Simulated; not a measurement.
Charge is removed step by step from the 4f7/2 level of U37+, starting from [Kr] 4d10 4f(5/2: 6, 7/2: 3). All-electron calculation, Dirac Kohn-Sham, PBE, spin-unpolarised, spherical densities, point nucleus. Program: a radial shooting solver on a logarithmic mesh with Libxc functionals.

removed (e)	E - E(0) (eV)	eigenvalue (eV)	E minus straight line (eV)
0	0.000	-1584.7	0.000
0.125	198.62	-1593.2	-3.735
0.25	398.30	-1601.7	-6.406
0.375	599.04	-1610.2	-8.013
0.5	800.85	-1618.8	-8.552
0.625	1003.7	-1627.3	-8.023
0.75	1207.7	-1635.9	-6.423
0.875	1412.7	-1644.5	-3.749
1	1618.8	-1653.1	0.000

Removing the whole electron costs 1618.8 eV by Delta-SCF, against 1584.7 eV from minus the eigenvalue at the starting occupation. Slater's transition state (half an electron removed) gives 1618.8 eV. Integrating minus the eigenvalue over the occupation (Janak's theorem) gives 1618.8 eV. The mean slope of the eigenvalue, de/dn, is 68.4 eV per electron. Ionisation energy of U37+ in the NIST Atomic Spectra Database: 1590 eV (theoretical).

Beside tabulated values, note that spin-unpolarised runs miss the spin-polarisation part of the exchange energy of open shells.

Timing: 9 timed runs behind this needed 0.07 to 0.08 s of wall time each (median 0.08 s), on one thread (processor not recorded).
